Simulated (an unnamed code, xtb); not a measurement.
Bond length: GFN2-xTB against PBE0 for 8 species with C–N bonds (Å; each level at its own relaxed geometries; xtb for GFN2-xTB; the unnamed code for the rest; where no basis is named, def2-TZVP; DFT functionals carry a dispersion term only where D3 is named).

```tsv
species	quantity	GFN2-xTB	PBE	PBE0	GFN2-xTB − PBE0
C2H11NSi2 (SMILES C[C@H](N)[SiH2][SiH3]), singlet	mean C–N bond	1.465	1.478	1.466	-0.001
C2H8AlN (SMILES C[N](C)[AlH2]), singlet	mean C–N bond	1.452	1.454	1.443	+0.009
C2H6GaN (SMILES C=[C](N)[GaH2]), singlet	mean C–N bond	1.390	1.388	1.381	+0.009
C2H7NSi (SMILES [H]/N=C\[SiH2]C), singlet	mean C–N bond	1.259	1.283	1.270	-0.011
C2H9NSi (SMILES CN(C)[SiH3]), singlet	mean C–N bond	1.440	1.454	1.442	-0.002
CH7NSi (SMILES NC[SiH3]), singlet	mean C–N bond	1.459	1.471	1.458	0.000
C2H8GaN (SMILES C[N](C)[GaH2]), singlet	mean C–N bond	1.450	1.451	1.440	+0.009
C2H5NSi (SMILES C[SiH2]C#N), singlet	mean C–N bond	1.146	1.166	1.152	-0.006
```

Over these rows GFN2-xTB lies above PBE0 in 3 and below it in 4. Mean signed difference +0.001 Å (median -0.001), mean absolute 0.006 Å. Range: -0.011 (C2H7NSi (SMILES [H]/N=C\[SiH2]C), singlet) to +0.009 (C2H8AlN, C2H6GaN and C2H8GaN, singlets, alike to this rounding); nearest: CH7NSi (SMILES NC[SiH3]), singlet.

PBE0 is itself an approximate functional, so these are differences between two approximations. How the rows were picked: each rests on the lowest structure that PBE0 found for a species, here main-group singlets alone whose bonds of this kind lie within 0.06 Å of each other, and only if it has the bonds drawn (isomer and cluster sets apart). 11 such values of this class stand on points that pass the checks (modes over 15 cm⁻¹, clear bonding, no singlet with degenerate open orbitals and, where defined, T1 under 0.022 for singlets or 0.03 for open shells and <S²> within 0.1 of the pure value); species with a large T1 in CCSD(T) are not taken. For 10 of them GFN2-xTB reaches like points (same bonds, angles within 12°, torsions within 30°, angle sums at three-coordinate atoms within 8°) that pass too; the other 1 are left out, so the spread may be understated. These 8, one a species, are a random draw from those not tabulated elsewhere. Differences are taken before rounding.

C2H6GaN (SMILES C=[C](N)[GaH2]), singlet: The multiplicity was held at 1; other spin states were not compared, and one may lie lower.
